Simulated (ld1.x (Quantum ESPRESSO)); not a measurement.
## manganese (Mn): ultrasoft pseudisation with PBE, scalar-relativistic reference atom.

ld1.x (Quantum ESPRESSO) 7.5 input, shortened:

```
&input
   title='Mn', zed=25., rel=1, dft='PBE', iswitch=3,
   config='[Ar] 3d5 4s2 4p0'
 /
 &inputp
   pseudotype=3, tm=.true., lloc=-1, rcloc=1.30,
   nlcc=.false.,
   which_augfun='PSQ', rmatch_augfun=1.05
 /
6
3S  1  0   2.00   0.00  1.30  1.50  0.0
4S  2  0   2.00   0.00  1.30  1.50  0.0
3P  2  1   6.00   0.00  1.70  1.80  0.0
4P  3  1   0.00   0.00  1.70  1.80  0.0
3D  3  2   5.00   0.00  1.50  1.55  0.0
3D  3  2   0.00   3.85  1.50  1.55  0.0
 &test
   configts(1)='3s2 3p6 3d5 4s2 4p0'
 /
```

All-electron outer shells of the reference configuration (PBE, scalar-relativistic, ld1.x):

| shell | level (eV) | outermost node (bohr) | outermost maximum (bohr) |
| --- | --- | --- | --- |
| 2s | -743.95 | 0.08 | 0.23 |
| 2p | -630.19 | – | 0.19 |
| 3s | -85.88 | 0.34 | 0.74 |
| 3p | -54.59 | 0.31 | 0.75 |
| 3d | -6.77 | – | 0.76 |
| 4s | -5.11 | 1.05 | 2.51 |
| 4p | -1.37 | 1.16 | 3.43 |

(1) Does this generation succeed?

## Answers

(1) No. ld1.x (Quantum ESPRESSO) 7.5 stopped with "find_q: problem finding q": no Bessel wave vectors were found that match the logarithmic derivative at the chosen radius.

Run time: the run behind this lasted 0.7 s of wall time on one thread (processor not recorded).
